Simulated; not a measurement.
# Ligand exchange: GeH3I + NH3 → GeH3(NH2) + HI

Species: GeH3I `[GeH3][I]`, singlet; NH3 (ammonia) `N`, singlet; GeH3(NH2), singlet; HI (hydrogen iodide), singlet. The partners trade I for NH2: Ge–I and H–NH2 bonds give way to Ge–NH2 and H–I.

Shapes, held fixed at every level: PBE0-D4/def2-TZVP. Programs: an electronic-structure code. The zero-point and thermal change to 298 K, harmonic and unscaled (PBE0-D4/def2-TZVP), is -11.0 kJ/mol.

Estimate ΔH(298 K) of this reaction.

The highest level, CCSD(T)/def2-TZVPP, gives ΔH(298 K) = +69.3 kJ/mol; the levels span +66.9 to +81.2. The column of differences is taken from that level and isn't an error. No measured value is set beside it here. For atoms past krypton def2 sets carry core potentials with scalar relativity. Relativity is left out for Ge. Outer-core shells of Ge, I are correlated, in sets that cover them unevenly. Core time is wall time times threads, on shared x86 and Arm servers, and rough.

```
                level                   kind  ΔH(298 K) (kJ/mol)  less CCSD(T)/def2-TZVPP core time (sum over the molecules)
     SPW92/def2-TZVPP                    LDA               +71.8                     +2.5                              4.4 s
 r2SCAN-D4/def2-TZVPP               meta-GGA               +78.3                     +9.0                               15 s
  BHLYP-D4/def2-TZVPP          global hybrid               +81.1                    +11.8                               11 s
r2SCAN0-D4/def2-TZVPP          global hybrid               +81.2                    +11.9                               14 s
    B2PLYP/def2-TZVPP          double hybrid               +74.9                     +5.6                               19 s
       MP2/def2-TZVPP    perturbation theory               +75.6                     +6.3                                  –
        CCSD/def2-SVP  coupled cluster or CI               +66.9                     -2.4                                  –
   CCSD(T)/def2-TZVPP  coupled cluster or CI               +69.3                      0.0                               74 s
```

Time and hardware: 32 timed runs behind this (inputs of 2 to 7 atoms) took 0.25 to 38 s of wall time each (median 1.4 s), on 2 to 4 threads of AMD EPYC 7R13 or Intel Xeon Platinum 8488C (where recorded). Of these: CCSD(T)/def2-SVP single point (4 runs), 0.35 to 1.9 s each; BHLYP-D4/def2-TZVPP single point (4 runs), 0.35 to 1.5 s each; r2SCAN-D4/def2-TZVPP single point (4 runs), 0.8 to 2.7 s each; PBE0-D4/def2-TZVP vibrational analysis (4 runs), 3.6 to 38 s each. Each time covers all that its run computed. Some hosts were shared, so the times are rough. The program was a development build.
